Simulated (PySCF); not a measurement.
PySCF input (HF/def2-TZVPD):

```python
from pyscf import gto, scf, dft

mol = gto.M(
    atom='''
    Si   -0.24479723   -0.16964960    0.01504643
    F    -1.51013434   -1.04655468    0.09282020
    Cl   -0.47769741    1.75848922   -0.03021888
    Cl    1.47877801   -1.06471942   -0.03131240
    ''',
    basis='def2-tzvpd',
    charge=1,
    spin=0,
    verbose=4,
)

mf = scf.RHF(mol).density_fit(auxbasis='def2-universal-jkfit')
mf.conv_tol = 1e-9
mf.max_cycle = 100
mf.max_memory = 1500
mf.kernel()
if not mf.converged:
    mf = mf.newton()
    mf.kernel(mf.make_rdm1())
mf.analyze()
```

Output:

```
PySCF version 2.14.0

[INPUT] verbose = 4
[INPUT] num. atoms = 4
[INPUT] num. electrons = 56
[INPUT] charge = 1
[INPUT] spin (= nelec alpha-beta = 2S) = 0
[INPUT] symmetry False subgroup None
[INPUT] Mole.unit = angstrom
[INPUT] Symbol           X                Y                Z      unit          X                Y                Z       unit  Magmom
[INPUT]  1 Si    -0.244797230000  -0.169649600000   0.015046430000 AA   -0.462599720752  -0.320591281142   0.028433631852 Bohr   0.0
[INPUT]  2 F     -1.510134340000  -1.046554680000   0.092820200000 AA   -2.853740313901  -1.977701719582   0.175404756827 Bohr   0.0
[INPUT]  3 Cl    -0.477697410000   1.758489220000  -0.030218880000 AA   -0.902717275314   3.323063018800  -0.057105406991 Bohr   0.0
[INPUT]  4 Cl     1.478778010000  -1.064719420000  -0.031312400000 AA    2.794485437929  -2.012028103306  -0.059171860303 Bohr   0.0

nuclear repulsion = 271.567679690656
number of shells = 61
number of NR pGTOs = 268
number of NR cGTOs = 175
basis = def2-tzvpd
ecp = {}

******** <class 'pyscf.df.df_jk.DFRHF'> ********
method = DFRHF
initial guess = minao
damping factor = 0
level_shift factor = 0
DIIS = <class 'pyscf.scf.diis.CDIIS'>
diis_start_cycle = 1
diis_space = 8
diis_damp = 0
SCF conv_tol = 1e-09
SCF conv_tol_grad = None
SCF max_cycles = 100
direct_scf = False
Set gradient conv threshold to 3.16228e-05
Initial guess from minao.
******** <class 'pyscf.df.df.DF'> ********
auxbasis = def2-universal-jkfit
init E= -1308.20203304622
  HOMO = -0.456812705184493  LUMO = -0.0433643959027466  gap/eV = 11.25050
cycle= 1 E= -1307.17441893848  delta_E= 1.03  |g|= 0.678  |ddm|= 1.87
  HOMO = -0.758189598078492  LUMO = -0.265765958810769  gap/eV = 13.39953
cycle= 2 E= -1307.26626537636  delta_E= -0.0918  |g|= 0.419  |ddm|= 0.816
  HOMO = -0.732104644877058  LUMO = -0.188801012431893  gap/eV = 14.78404
cycle= 3 E= -1307.29963762509  delta_E= -0.0334  |g|= 0.0508  |ddm|= 0.33
  HOMO = -0.720293550640456  LUMO = -0.174928398408459  gap/eV = 14.84014
cycle= 4 E= -1307.30021989965  delta_E= -0.000582  |g|= 0.0162  |ddm|= 0.0648
  HOMO = -0.72064756139139  LUMO = -0.175705101576064  gap/eV = 14.82864
cycle= 5 E= -1307.3002939528  delta_E= -7.41e-05  |g|= 0.00479  |ddm|= 0.0179
  HOMO = -0.721251400315423  LUMO = -0.175632408583682  gap/eV = 14.84705
cycle= 6 E= -1307.30030179172  delta_E= -7.84e-06  |g|= 0.00158  |ddm|= 0.00613
  HOMO = -0.721206267403179  LUMO = -0.17578239317664  gap/eV = 14.84174
cycle= 7 E= -1307.30030283353  delta_E= -1.04e-06  |g|= 0.000388  |ddm|= 0.00159
  HOMO = -0.721254397543685  LUMO = -0.17578318885751  gap/eV = 14.84303
cycle= 8 E= -1307.30030296114  delta_E= -1.28e-07  |g|= 9.05e-05  |ddm|= 0.000633
  HOMO = -0.721258870996482  LUMO = -0.175774952399824  gap/eV = 14.84337
cycle= 9 E= -1307.30030296809  delta_E= -6.95e-09  |g|= 1.85e-05  |ddm|= 0.00016
  HOMO = -0.721259420576354  LUMO = -0.175774835135682  gap/eV = 14.84339
cycle= 10 E= -1307.30030296837  delta_E= -2.8e-10  |g|= 4.12e-06  |ddm|= 3.68e-05
[...]
  HOMO = -0.721259391646376  LUMO = -0.175774800447669  gap/eV = 14.84339
Extra cycle  E= -1307.30030296838  delta_E= -1.27e-11  |g|= 1.86e-06  |ddm|= 5.35e-06
converged SCF energy = -1307.30030296838
**** SCF Summaries ****
Total Energy =                       -1307.300302968382994
Nuclear Repulsion Energy =             271.567679690655780
One-electron Energy =                -2337.517821346200435
Two-electron Energy =                  758.649838687161719
Two-electron Coulomb Energy =          844.134755842049458
DFT Exchange-Correlation Energy =      -85.484917154887739
HOMO-LUMO gap [eV] =                    14.843391779069915
**** MO energy ****
MO #1   energy= -105.110104560414  occ= 2
MO #2   energy= -105.110102587551  occ= 2
MO #3   energy= -69.1886073259257  occ= 2
MO #4   energy= -26.5711215026968  occ= 2
MO #5   energy= -10.8379292226046  occ= 2
MO #6   energy= -10.8379216350191  occ= 2
MO #7   energy= -8.30445608857681  occ= 2
MO #8   energy= -8.30445300174688  occ= 2
MO #9   energy= -8.30299673199766  occ= 2
MO #10  energy= -8.30299621277869  occ= 2
MO #11  energy= -8.30283157195656  occ= 2
MO #12  energy= -8.30283060685505  occ= 2
MO #13  energy= -6.52422379613083  occ= 2
MO #14  energy= -4.6333811373382   occ= 2
MO #15  energy= -4.630866326997    occ= 2
MO #16  energy= -4.6305231287292   occ= 2
MO #17  energy= -1.87388068941667  occ= 2
MO #18  energy= -1.39374734121122  occ= 2
MO #19  energy= -1.36603386733935  occ= 2
MO #20  energy= -1.02702317476859  occ= 2
MO #21  energy= -0.946583343053023 occ= 2
MO #22  energy= -0.938343332157561 occ= 2
MO #23  energy= -0.890018182963976 occ= 2
MO #24  energy= -0.811762762510001 occ= 2
MO #25  energy= -0.759890462209601 occ= 2
MO #26  energy= -0.754792335658541 occ= 2
MO #27  energy= -0.730390750433589 occ= 2
MO #28  energy= -0.721259391646376 occ= 2
MO #29  energy= -0.175774800447669 occ= 0
MO #30  energy= -0.169306066326794 occ= 0
MO #31  energy= -0.0691673907229394 occ= 0
MO #32  energy= -0.0610458658428927 occ= 0
MO #33  energy= -0.0590599931568929 occ= 0
MO #34  energy= -0.056977102875274 occ= 0
MO #35  energy= -0.0431319622121572 occ= 0
MO #36  energy= -0.0296277815617375 occ= 0
MO #37  energy= -0.0264866848698689 occ= 0
MO #38  energy= -0.0237692734940921 occ= 0
MO #39  energy= -0.00350501736377146 occ= 0
MO #40  energy= -0.000472662052156028 occ= 0
MO #41  energy= 0.0200707912950931 occ= 0
MO #42  energy= 0.0319942470645745 occ= 0
MO #43  energy= 0.0398486926865364 occ= 0
MO #44  energy= 0.0600664134843599 occ= 0
MO #45  energy= 0.0733340894206396 occ= 0
MO #46  energy= 0.079116535309852  occ= 0
MO #47  energy= 0.102836413978807  occ= 0
MO #48  energy= 0.120986864246557  occ= 0
MO #49  energy= 0.125672340747172  occ= 0
MO #50  energy= 0.130970164245376  occ= 0
MO #51  energy= 0.131284698086704  occ= 0
MO #52  energy= 0.133023572457696  occ= 0
MO #53  energy= 0.139802856724074  occ= 0
MO #54  energy= 0.160254748559235  occ= 0
MO #55  energy= 0.16621751477524   occ= 0
MO #56  energy= 0.171469693156189  occ= 0
MO #57  energy= 0.197783539516738  occ= 0
MO #58  energy= 0.20798709398034   occ= 0
MO #59  energy= 0.210822771589477  occ= 0
MO #60  energy= 0.257213096191111  occ= 0
MO #61  energy= 0.267961323256922  occ= 0
MO #62  energy= 0.272366824216661  occ= 0
MO #63  energy= 0.291874309132201  occ= 0
MO #64  energy= 0.317250500215553  occ= 0
MO #65  energy= 0.351730789555094  occ= 0
MO #66  energy= 0.354307698379242  occ= 0
MO #67  energy= 0.380590220418661  occ= 0
MO #68  energy= 0.398304093113339  occ= 0
MO #69  energy= 0.457687737842559  occ= 0
MO #70  energy= 0.496058368977225  occ= 0
MO #71  energy= 0.517188783786641  occ= 0
MO #72  energy= 0.532291176514061  occ= 0
MO #73  energy= 0.54387742369941   occ= 0
MO #74  energy= 0.54579797922851   occ= 0
MO #75  energy= 0.555935264113541  occ= 0
MO #76  energy= 0.556132211128668  occ= 0
MO #77  energy= 0.59363512306902   occ= 0
MO #78  energy= 0.602445572714834  occ= 0
MO #79  energy= 0.609547704990614  occ= 0
MO #80  energy= 0.612321227343341  occ= 0
MO #81  energy= 0.631792628074586  occ= 0
MO #82  energy= 0.633518302887924  occ= 0
MO #83  energy= 0.648225762724823  occ= 0
MO #84  energy= 0.651819419641027  occ= 0
MO #85  energy= 0.674663924709723  occ= 0
MO #86  energy= 0.719314634779817  occ= 0
MO #87  energy= 0.723681032635659  occ= 0
MO #88  energy= 0.725433066270143  occ= 0
MO #89  energy= 0.790792835702248  occ= 0
MO #90  energy= 0.85000843335991   occ= 0
MO #91  energy= 0.927517961256299  occ= 0
MO #92  energy= 0.991847183408498  occ= 0
MO #93  energy= 1.00984135519241   occ= 0
MO #94  energy= 1.04429517369732   occ= 0
MO #95  energy= 1.04959610795628   occ= 0
MO #96  energy= 1.06792106407114   occ= 0
MO #97  energy= 1.11291508988677   occ= 0
MO #98  energy= 1.11736043758335   occ= 0
MO #99  energy= 1.16520175470081   occ= 0
MO #100 energy= 1.20996128857185   occ= 0
MO #101 energy= 1.22888642474268   occ= 0
MO #102 energy= 1.24090783185858   occ= 0
MO #103 energy= 1.26696114195198   occ= 0
MO #104 energy= 1.2705895941567    occ= 0
MO #105 energy= 1.27210564061221   occ= 0
MO #106 energy= 1.31664709720749   occ= 0
MO #107 energy= 1.42789428348017   occ= 0
MO #108 energy= 1.45898407827253   occ= 0
[...]
```
